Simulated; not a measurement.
At V, 81 electrons, occupied as [Hg] 6d1 (not the ground configuration). Calculated with a radial shooting solver on a logarithmic mesh with Libxc functionals: Dirac Kohn-Sham, PBEsol, spin-unpolarised, spherical densities, finite nucleus; open shells fill j = l - 1/2 first; Fermi nuclear charge, rms radius 5.5391 fm.

Radial electron density D(r) = 4 pi r^2 rho(r):

r (bohr)   D(r) (e/bohr)
0.0005918          7.096
0.0008021          11.09
0.001096           17.26
0.001485           26.07
0.002013           38.44
0.002728           54.86
0.003726           75.55
0.00505            97.31
0.006844           116.2
0.00935            126.3
0.01267            123.7
0.01717            114.2
0.02328            114.1
0.0318             135.7
0.0431             159.4
0.05841            151.7
0.07979            128.9
0.1081             143.0
0.1466             148.1
0.1986             101.7
0.2714             95.04
0.3678             101.4
0.4984             58.00
0.6809             32.11
0.9228             25.15
1.251              13.27
1.695              4.904
2.316              1.565
3.138             0.5325
4.253             0.1324
5.811            0.01101
7.875          0.0001946

D(r) has 4 maxima, at r = 0.0101, 0.0471, 0.131, 0.331 bohr, and minima at 0.0202, 0.0837, 0.237 bohr, inside which lie 2.04, 11.02, 30.14 electrons.

Timing: the calculation behind this took 0.24 s (wall time) on one thread (processor not recorded).
